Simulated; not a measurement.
Values are calculated unless marked as measured or tabulated.
Ionisation ladder of iron, from Fe I to Fe XXII. Each ion is in the ground configuration listed by NIST, and IE = E(next ion) - E(this ion). Level of theory: Dirac Kohn-Sham, PBE, spin-unpolarised, spherical densities, point nucleus; open shells are shared between the two j in proportion to 2j + 1 (a radial shooting solver on a logarithmic mesh with Libxc functionals).

Fe I: configuration [Ar] 3d6 4s2; IE, Delta-SCF (eV) 8.729; <r> HOMO (bohr) 2.99; IE, NIST (eV) 7.902; kind exp.; error (eV) +0.827
Fe II: configuration [Ar] 3d6 4s1; IE, Delta-SCF (eV) 16.203; <r> HOMO (bohr) 2.71; IE, NIST (eV) 16.199; kind exp.; error (eV) +0.004
Fe III: configuration [Ar] 3d6; IE, Delta-SCF (eV) 34.222; <r> HOMO (bohr) 1.08; IE, NIST (eV) 30.65; kind exp.; error (eV) +3.571
Fe IV: configuration [Ar] 3d5; IE, Delta-SCF (eV) 53.088; <r> HOMO (bohr) 0.991; IE, NIST (eV) 54.91; kind exp.; error (eV) -1.822
Fe V: configuration [Ar] 3d4; IE, Delta-SCF (eV) 74.419; <r> HOMO (bohr) 0.922; IE, NIST (eV) 75.0; kind semi-emp.; error (eV) -0.581
Fe VI: configuration [Ar] 3d3; IE, Delta-SCF (eV) 97.926; <r> HOMO (bohr) 0.868; IE, NIST (eV) 98.99; kind exp.; error (eV) -1.059
Fe VII: configuration [Ar] 3d2; IE, Delta-SCF (eV) 123.42; <r> HOMO (bohr) 0.823; IE, NIST (eV) 124.97; kind exp.; error (eV) -1.5
Fe VIII: configuration [Ar] 3d1; IE, Delta-SCF (eV) 150.77; <r> HOMO (bohr) 0.784; IE, NIST (eV) 151.06; kind exp.; error (eV) -0.3
Fe IX: configuration [Ar]; IE, Delta-SCF (eV) 234.85; <r> HOMO (bohr) 0.761; IE, NIST (eV) 233.6; kind semi-emp.; error (eV) +1.3
Fe X: configuration [Ne] 3s2 3p5; IE, Delta-SCF (eV) 264.30; <r> HOMO (bohr) 0.745; IE, NIST (eV) 262.1; kind semi-emp.; error (eV) +2.2
Fe XI: configuration [Ne] 3s2 3p4; IE, Delta-SCF (eV) 294.59; <r> HOMO (bohr) 0.730; IE, NIST (eV) 290.9; kind semi-emp.; error (eV) +3.7
Fe XII: configuration [Ne] 3s2 3p3; IE, Delta-SCF (eV) 325.65; <r> HOMO (bohr) 0.716; IE, NIST (eV) 331; kind semi-emp.; error (eV) -5.1
Fe XIII: configuration [Ne] 3s2 3p2; IE, Delta-SCF (eV) 357.39; <r> HOMO (bohr) 0.702; IE, NIST (eV) 361; kind semi-emp.; error (eV) -3.6
Fe XIV: configuration [Ne] 3s2 3p1; IE, Delta-SCF (eV) 389.69; <r> HOMO (bohr) 0.689; IE, NIST (eV) 392; kind semi-emp.; error (eV) -2.5
Fe XV: configuration [Ne] 3s2; IE, Delta-SCF (eV) 457.58; <r> HOMO (bohr) 0.682; IE, NIST (eV) 456.2; kind exp.; error (eV) +1.4
Fe XVI: configuration [Ne] 3s1; IE, Delta-SCF (eV) 489.89; <r> HOMO (bohr) 0.672; IE, NIST (eV) 489.31; kind semi-emp.; error (eV) +0.6
Fe XVII: configuration [Ne]; IE, Delta-SCF (eV) 1268.5; <r> HOMO (bohr) 0.231; IE, NIST (eV) 1263; kind semi-emp.; error (eV) +5.8
Fe XVIII: configuration [He] 2s2 2p5; IE, Delta-SCF (eV) 1367.7; <r> HOMO (bohr) 0.227; IE, NIST (eV) 1358; kind semi-emp.; error (eV) +9.9
Fe XIX: configuration [He] 2s2 2p4; IE, Delta-SCF (eV) 1469.3; <r> HOMO (bohr) 0.223; IE, NIST (eV) 1460; kind semi-emp.; error (eV) +9.3
Fe XX: configuration [He] 2s2 2p3; IE, Delta-SCF (eV) 1573.3; <r> HOMO (bohr) 0.219; IE, NIST (eV) 1575.6; kind exp.; error (eV) -2.3
Fe XXI: configuration [He] 2s2 2p2; IE, Delta-SCF (eV) 1679.2; <r> HOMO (bohr) 0.215; IE, NIST (eV) 1687; kind semi-emp.; error (eV) -7.8
Fe XXII: configuration [He] 2s2 2p1; IE, Delta-SCF (eV) 1786.8; <r> HOMO (bohr) 0.211; IE, NIST (eV) 1798; kind semi-emp.; error (eV) -11.6

Reference values: NIST Atomic Spectra Database (exp. = measured, semi-emp. = semi-empirical, theory = theoretical value adopted there). Errors are taken from the NIST values before rounding. The ionisation energy per charge of the ion left behind rises most, in proportion, at Fe XVII ([Ne]), from 30.618 to 74.619 eV. Against the entries that are not theoretical the mean signed error is +0.7 % and the largest +11.7 %. Spin polarisation and multiplet splitting are left out, so open shells lie too high by an amount that depends on their filling.

Beside tabulated values, note that spin-unpolarised runs miss the spin-polarisation part of the exchange energy of open shells.

Cost: 23 timed runs behind this needed 0.03 to 0.11 s of wall time each (median 0.06 s), on one thread (processor not recorded).
